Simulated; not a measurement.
Values are calculated unless marked as measured or tabulated.
All-electron atom: Pb+ in [Hg] 6p1. Level of theory: Dirac Kohn-Sham, PBEsol, spin-unpolarised, spherical densities, finite nucleus; open shells are shared between the two j in proportion to 2j + 1; Fermi nuclear charge, rms radius 5.5012 fm (a radial shooting solver on a logarithmic mesh with Libxc functionals).

Unscreened Slater integrals over Kohn-Sham orbitals (eV). Large and small components are both included.

integral,value
"F0(6p3/2,6p3/2)",7.9462
"F2(6p3/2,6p3/2)",4.2762
"F0(6p3/2,6p1/2)",8.3845
"G2(6p3/2,6p1/2)",4.3755
"F0(6p3/2,6s1/2)",9.0230
"G1(6p3/2,6s1/2)",5.1760
"F0(6p3/2,5d5/2)",9.9011
"F2(6p3/2,5d5/2)",2.9201
"G1(6p3/2,5d5/2)",1.1393
"G3(6p3/2,5d5/2)",0.94838
"F0(6p1/2,6p1/2)",8.9312
"F0(6p1/2,6s1/2)",9.7579
"G1(6p1/2,6s1/2)",6.3967
"F0(6p1/2,5d5/2)",10.980
"G3(6p1/2,5d5/2)",1.4390
"F0(6s1/2,6s1/2)",10.932
"F0(6s1/2,5d5/2)",12.946
"G2(6s1/2,5d5/2)",2.8836
"F0(5d5/2,5d5/2)",18.614
"F2(5d5/2,5d5/2)",9.6695
"F4(5d5/2,5d5/2)",6.4320

The run behind this needed 0.22 s of wall time on one thread (processor not recorded).
